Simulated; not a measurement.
Reactions of `CN[SiH2]C=O`.

Program: an electronic-structure code. Geometries: PBE0-D4/def2-TZVP. ΔE: electronic, gas phase. CCSD(T)/CBS is the MP2 limit (def2-TZVPP, def2-QZVPP) plus CCSD(T) − MP2 in def2-TZVPP, frozen cores. This one scheme is used for every species. Double bonds are as drawn, so ΔE can hold a change between cis and trans. Functionals use def2-TZVPP. Elements past krypton have def2 core potentials. For Br, Ga, Sn outer-core shells are correlated without core-valence functions, which leaves a few kJ/mol of doubt a bond. Scalar relativity is left out up to krypton. One conformer a species, not always the lowest.

| reaction | PBE-D4 (eV) | B2PLYP (eV) | ωB97M-V (eV) | CCSD(T)/CBS(def2) (eV) |
| --- | --- | --- | --- | --- |
| `CN[SiH2]C=O` + SiH₄ → `O=C[SiH2][SiH3]` + CH₃NH₂ | 0.33 | 0.56 | 0.59 | 0.54 |
| `CN[SiH2]C=O` → `C/C(O)=N\[SiH3]` | -0.81 | -0.78 | -0.79 | -0.76 |
| `CN[SiH2]C=O` → `CNC=O` + `[SiH2]` | 2.00 | 2.04 | 2.07 | 2.17 |
| `CN[SiH2]C=O` + `O/C=[CH]\[AlH2]` → `CN[SiH2][AlH2]` + `O=C/C=C\O` | -0.51 | -0.25 | -0.17 | -0.20 |
| `CN[SiH2]C=O` + `[SiH3][SiH2]S` → `CS[SiH2][SiH3]` + `N[SiH2]C=O` | -0.30 | -0.28 | -0.29 | -0.30 |
| `CN[SiH2]C=O` + `B[SiH2]N=C` → `B[SiH2]C=O` + `C=N[SiH2]NC` | -0.16 | -0.11 | -0.10 | -0.11 |
| `CN[SiH2]C=O` + `[GaH2][SnH3]` → `CN[SiH2][GaH2]` + `O=[CH][SnH3]` | 0.53 | 0.64 | 0.65 | 0.64 |
| `CN[SiH2]C=O` → `N[Si]1(O)CC1` | -1.66 | -1.66 | -1.79 | -1.79 |
| `CN[SiH2]C=O` + H–F → `O=C[SiH2]F` + CH₃NH₂ | -0.71 | -0.84 | -0.78 | -0.75 |
| `CN[SiH2]C=O` + HBr → `O=C[SiH2]Br` + CH₃NH₂ | -0.44 | -0.41 | -0.39 | -0.42 |

Largest T1 diagnostic: 0.018, for `O=C/C=C\O`.

Wall-clock times of runs on species here (2 to 13 atoms): PBE-D4/def2-TZVPP single point (24 runs), 0.2 to 3.7 s each on 2 to 4 threads; PBE0-D4/def2-TZVP vibrational analysis (19 runs), 0.9 s to 2.3 min each on 2 to 4 threads, plus one NVIDIA H100 GPU for one of the runs. They ran on various AMD EPYC and Arm Neoverse processors (where recorded). Some hosts and some GPUs were shared, and the program was a development build.
